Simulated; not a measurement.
Values are calculated unless marked as measured or tabulated.
Fm IV, configuration [Rn] 5f11. Level of theory: Dirac Kohn-Sham, Slater X-alpha with alpha = 0.667, spin-unpolarised, spherical densities, finite nucleus; open shells are shared between the two j in proportion to 2j + 1; Fermi nuclear charge, rms radius 5.89 fm (estimated from 0.836 A^(1/3) + 0.57 fm) (a radial shooting solver on a logarithmic mesh with Libxc functionals).

Normalised radial functions P(r) = r R(r) (large component), r in bohr:

r	6p1/2	5f7/2
0.0006732	0.0131	0.0000
0.001045	0.0191	0.0000
0.001623	0.0279	0.0000
0.00252	0.0415	0.0000
0.003913	0.0625	0.0000
0.006075	0.0942	0.0000
0.009433	0.1374	0.0002
0.01465	0.1830	0.0008
0.02274	0.1959	0.0038
0.03531	0.1095	0.0160
0.05483	-0.1085	0.0592
0.08514	-0.2727	0.1781
0.1322	-0.0203	0.3958
0.2053	0.3739	0.5482
0.3187	-0.0462	0.2487
0.4948	-0.5419	-0.5228
0.7684	0.2940	-1.0265
1.203	1.0164	-0.8372
1.867	0.6194	-0.4110
2.899	0.1335	-0.1225
4.502	0.0077	-0.0169

6p1/2: eigenvalue -63.876 eV, 4 radial nodes at r = 0.0451, 0.135, 0.311, 0.688 bohr, <r> = 1.37 bohr, 90 % of the charge inside 1.98 bohr. 5f7/2: eigenvalue -32.167 eV, 1 radial node at r = 0.373 bohr, <r> = 1.08 bohr, 90 % of the charge inside 1.73 bohr.

Timing: the calculation behind this took 0.25 s of wall time on one thread (processor not recorded).
